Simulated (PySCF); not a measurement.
**Polarisability and C₆ of Po (polonium, neutral)**

[Xe] 4f14 5d10 6s2 6p4, high-spin 3P determinant. Computed with PySCF 2.14 in aug-cc-pVTZ-DK3, with the spin-free X2C one-electron Hamiltonian (Gaussian nucleus). Coupled (time-dependent) response in atomic units; α is the mean over directions.

```csv
method,mean α (bohr³),"α xx, yy, zz",C₆ (like pair),S(−4)
UHF,44.31,"41.05, 50.82, 41.05",534.1,453.4
PBE,48.75,"44.78, 56.68, 44.78",597.0,603.5
```

S(−4) is the Cauchy moment in α(ω) = α(0) + S(−4) ω² + …

Reference α: 44 ± 4 bohr³ (recommended; Schwerdtfeger and Nagle, table of static dipole polarizabilities (2023 update)). Published C₆: 424.0 (Gould and Bucko (2016)).

Spin-orbit coupling is absent.

α(iu) at UHF:

```tsv
u (hartree)	α(iu) (bohr³)
0	44.31
0.0500	43.21
0.100	40.33
0.200	32.48
0.300	25.25
0.500	15.69
0.750	9.658
1.00	6.587
1.50	3.724
2.00	2.443
3.00	1.304
5.00	0.5497
```

A single London oscillator, α(iu) = α/(1 + u²/ω²), gives C₆ = (3/4) ω α². Matching the computed C₆ needs ω = 4 × 534.1 / (3 × 44.31²) = 0.363 hartree.

The components differ because the open shell of this determinant is not spherical; for a pure term their mean is the scalar polarisability.

Spin-orbit coupling is strong in this species (close to jj coupling), so the high-spin LS determinant is a model state, not a physical level.
